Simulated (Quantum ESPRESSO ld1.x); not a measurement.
Th I, 90 electrons, occupied as [Rn] 6d2 7s2 (the NIST ground configuration). All-electron calculation, non-relativistic Kohn-Sham, revPBE, spin-unpolarised, spherical densities, point nucleus; relativity is left out, which matters for an element this heavy. Program: ld1.x of Quantum ESPRESSO 7.5.

Unscreened Slater integrals over Kohn-Sham orbitals (cm^-1).

integral,value
"F0(7s,7s)",42663
"F0(7s,6d)",49972
"G2(7s,6d)",12783
"F0(7s,6p)",52973
"G1(7s,6p)",3385.9
"F0(7s,6s)",53544
"G0(7s,6s)",1986.8
"F0(7s,5d)",55730
"G2(7s,5d)",1352.0
"F0(6d,6d)",69514
"F2(6d,6d)",36312
"F4(6d,6d)",24057
"F0(6d,6p)",80931
"F2(6d,6p)",39159
"G1(6d,6p)",44351
"G3(6d,6p)",27748
"F0(6d,6s)",83258
"G2(6d,6s)",28878
"F0(6d,5d)",90231
"F2(6d,5d)",19781
"F4(6d,5d)",8440.7
"G0(6d,5d)",3491.7
"G2(6d,5d)",4595.5
"G4(6d,5d)",3949.3
"F0(6p,6p)",102010
"F2(6p,6p)",56020
"F0(6p,6s)",107400
"G1(6p,6s)",73752
"F0(6p,5d)",124910
"F2(6p,5d)",40198
"G1(6p,5d)",10749
"G3(6p,5d)",10662
"F0(6s,6s)",114030
"F0(6s,5d)",137030
"G2(6s,5d)",15706
"F0(5d,5d)",214340
"F2(5d,5d)",114120
"F4(5d,5d)",77806

Derived for the open shells (J is the average intra-shell exchange parameter used in DFT+U). 6d: Racah B = F2/49 - 5 F4/441 = 468.3 cm^-1, C = 35 F4/441 = 1909 cm^-1, C/B = 4.08, F4/F2 = 0.663, J = (F2 + F4)/14 = 4312 cm^-1.

The run behind this needed 1.1 s of wall time on one thread (processor not recorded).
